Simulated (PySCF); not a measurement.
C$_{4}$H$_{6}$, singlet, at a GFN2-xTB geometry.

PySCF was given this input:
```python
from pyscf import gto, scf, dft

mol = gto.Mole()
mol.atom = '''
    C    -0.007842    1.116112    0.310818
    C     0.004371   -1.108774    0.336119
    C     0.742341    0.000166   -0.343776
    C    -0.738611   -0.008053   -0.351627
    H    -0.013937    1.179930    1.393777
    H    -0.010593    2.081333   -0.180528
    H    -0.001158   -1.148012    1.420250
    H     0.012276   -2.084891   -0.133150
    H     1.500095   -0.004239   -1.096854
    H    -1.488242   -0.020823   -1.112697
'''
mol.basis = 'def2-sv(p)'
mol.charge = 0
mol.spin = 0
mol.verbose = 4
mol.build()

mf = dft.RKS(mol)
mf.xc = 'b3lyp'
mf = mf.density_fit(auxbasis='def2-universal-jkfit')
mf.kernel()
```

Task: What does this run give for the Mulliken (on the basis functions themselves) charges in atom order, dipole moment, HOMO-LUMO gap, nuclear repulsion energy?

Result: 
```yaml
Mulliken (on the basis functions themselves) charges in atom order: C1 -0.15, C2 -0.15, C3 -0.11, C4 -0.11, H5 0.09, H6 0.09, H7 0.09, H8 0.09, H9 0.08, H10 0.08
dipole_moment: 0.68 D
HOMO-LUMO gap: 8.98 eV
nuclear_repulsion_energy: 116.8912 Eh
```
